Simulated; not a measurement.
Geometry optimisation, DFT LDA, scalar-relativistic, plane waves, PAW.

input.yaml

```yaml
crystal:
  lattice:
    - [7.53, 0.0, 0.0]
    - [-3.765, 6.521171, 0.0]
    - [0.0, 0.0, 12.0]
  atoms:
    - { symbol: B, position: [0.0, 0.0, 0.0833333] }
    - { symbol: "N", position: [0.2222222, 0.1111111, 0.0833333] }
    - { symbol: B, position: [0.0, 0.3333333, 0.0833333] }
    - { symbol: "N", position: [0.2222222, 0.4444444, 0.0833333] }
    - { symbol: B, position: [0.0, 0.6666667, 0.0833333] }
    - { symbol: "N", position: [0.2222222, 0.7777778, 0.0833333] }
    - { symbol: B, position: [0.3333333, 0.0, 0.0833333] }
    - { symbol: "N", position: [0.5555556, 0.1111111, 0.0833333] }
    - { symbol: B, position: [0.3333333, 0.3333333, 0.0833333] }
    - { symbol: "N", position: [0.5555556, 0.4444444, 0.0833333] }
    - { symbol: B, position: [0.3333333, 0.6666667, 0.0833333] }
    - { symbol: "N", position: [0.5555556, 0.7777778, 0.0833333] }
    - { symbol: B, position: [0.6666667, 0.0, 0.0833333] }
    - { symbol: "N", position: [0.8888889, 0.1111111, 0.0833333] }
    - { symbol: B, position: [0.6666667, 0.3333333, 0.0833333] }
    - { symbol: "N", position: [0.8888889, 0.4444444, 0.0833333] }
    - { symbol: B, position: [0.6666667, 0.6666667, 0.0833333] }
    - { symbol: "N", position: [0.8888889, 0.7777778, 0.0833333] }
    - { symbol: "N", position: [0.8906471, 0.1119893, 0.2525] }
    - { symbol: "N", position: [1.0541814, 0.2509102, 0.2608333] }
basis:
  ecutwfc: 420.0
kpoints:
  mp_grid: { grid: [2, 2, 1] }
hamiltonian:
  xc: lda
  pseudopotentials: { kind: paw, paw: { folder: soft_1 } }
scf:
  occupations: { method: fermi_dirac, width: 0.02 }
  lower_state_search: "off"
relax:
  f_tol: 0.08
  max_steps: 25
  adjacent_minimum: "off"
```

Run as:

```bash
$ dft run input.yaml --threads 1 --pin off --max-ram 3072MiB --backend cpu --events-out ev --progress --plain --runs-dir out
```

Q: Where does it end, and by what steps?

A: The forces met the threshold. The force dipped under the threshold on the way, but the program's further checks kept it going. Limits of this set-up: slab without dipole correction, no dispersion correction for a molecule that may bind weakly, PAW files made for another functional. After 15 steps the energy has fallen by 1.767 eV; N19 moved furthest, 1.24 Å.

```tsv
step	energy less start (eV)	largest force component (eV/Å)	accepted
0	0.0000	4.959	yes
1	-1.1004	1.723	yes
2	-1.4837	1.266	yes
3	-1.6584	0.280	yes
4	-1.7314	0.151	yes
5	-1.7554	0.103	yes
6	-1.7612	0.183	yes
7	-1.7620	0.143	yes
8	-1.7632	0.074	yes
9	-1.7632	0.075	yes
10	-1.7654	0.268	yes
11	-1.7637	0.729	no
12	-1.7666	0.060	yes
13	-1.7670	0.234	yes
14	-1.7649	0.723	no
15	-1.7675	0.034	yes
```

```xyz
20
Lattice="7.5300 0.0000 0.0000 -3.7650 6.5212 0.0000 0.0000 0.0000 12.0000" Properties=species:S:1:pos:R:3
B -0.083 -0.023 0.901
N 1.172 0.702 0.901
B -1.338 2.152 0.901
N -0.083 2.876 0.901
B -2.593 4.325 0.905
N -1.338 5.050 0.905
B 2.427 -0.022 0.904
N 3.682 0.702 0.906
B 1.172 2.152 0.904
N 2.427 2.876 0.906
B -0.083 4.325 0.905
N 1.172 5.049 0.906
B 4.937 -0.023 0.907
N 6.193 0.703 0.903
B 3.682 2.151 0.907
N 4.937 2.876 0.906
B 2.427 4.325 0.907
N 3.682 5.050 0.905
N 6.957 1.055 4.016
N 7.816 1.715 3.864
```

Time of the run: 85 s on 1 thread of Arm Neoverse V2, on a shared host, peak memory 0.59 GiB.
